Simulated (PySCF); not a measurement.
All values below come from r2SCAN-D4/def2-TZVP // r2SCAN-D4/def2-SVP (PySCF). Gas-phase values, no solvent. One relaxed conformer stands for a flexible species; it need not be the lowest. Excitations are Tamm–Dancoff values on a coarser integration grid. The basis has no diffuse functions, so Rydberg states are missing or too high.

Reference species (SMILES): `C[CH2][Sn]([NH2])([NH2])[CH2]C` (neutral, multiplicity 1).

S1 oscillator strength: 0.100
S1 excitation (TDA): 5.55 eV
HOMO–LUMO gap: 5.32 eV

Changed species: `C[CH2][Sn]([CH2]C)([CH2]C)[CH2]C` (4 of 4 NH2 replaced by C2H5; the reference has 2 of 4 NH2 replaced by C2H5).

Question: Give the shifts of the S1 oscillator strength, S1 excitation (TDA) and HOMO–LUMO gap.

Answer: the S1 oscillator strength drops by 0.065, to 0.035; the S1 excitation (TDA) increases by 0.93 eV, to 6.48 eV; the HOMO–LUMO gap increases by 1.02 eV, to 6.34 eV.
